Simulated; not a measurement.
**Reading a saddle point**

A first-order saddle point of CH4BCl2N, singlet, PBE0-D4/def2-TZVP, with one imaginary mode of 1121i cm⁻¹:

```
atom    x (Å)    y (Å)    z (Å)
  B1  -0.7632  -0.6399   0.9032
 Cl2  -0.9612  -2.4139  -1.0287
  N3  -0.0359  -0.0436   0.0259
  C4   0.7609   1.1068  -0.2688
  H5  -0.2813  -1.0663  -0.7844
 Cl6  -1.6480  -1.1765   2.2239
  H7   0.7902   1.8007   0.5731
  H8   0.3554   1.6297  -1.1378
  H9   1.7830   0.8030  -0.5062
```

Basis: def2-TZVPP and def2-QZVPP; cores frozen in the correlated methods. Extrapolation: Hartree–Fock as exp(−7.88 √X), correlation as X^−2.97.

Problem. Which contacts change along the imaginary mode, and what lies on either side? (Judge from chemistry; the calculation decides.)

Solution. The calculation gives: The step is CH₄BCl₂N ([CH3][NH][B]([Cl])[Cl]) → CH₃BClN ([CH3][N][B][Cl]) + HCl, with the molecules in contact on both sides. Shortening one way: Cl2–H5; lengthening the same way: B1–Cl2, N3–H5.
```
  pair  one side (Å)  saddle (Å)  other side (Å)
Cl2–H5          2.78        1.53            1.30
B1–Cl2          1.77        2.63            3.65
 N3–H5          1.01        1.33            2.04
```

Problem. Which side is lower, and how far does the saddle lie above each? (To be estimated.)

Solution. The calculation gives: The side with B1–Cl2, N3–H5 short is lower by 2.357 eV; the saddle lies 3.124 eV above it and 0.767 eV above the other (CCSD(T) at an estimated basis limit (MP2 extrapolated from triple and quadruple zeta, plus CCSD(T) − MP2 in triple zeta); electronic energies).

No T1 diagnostic of these runs exceeds 0.014.

Labels in which every atom is bracketed show which atoms are joined, not bond orders.

For scale, one of the runs: CCSD(T)/def2-TZVPP, 233 basis functions, launched by `dft run in.yaml --threads 4 --pin off --events-out ev --progress --plain --max-ram 9574MiB`. The run took 3 min on 4 CPU threads of an Intel Xeon (shared host), with 4.1 GiB of host memory at its peak.
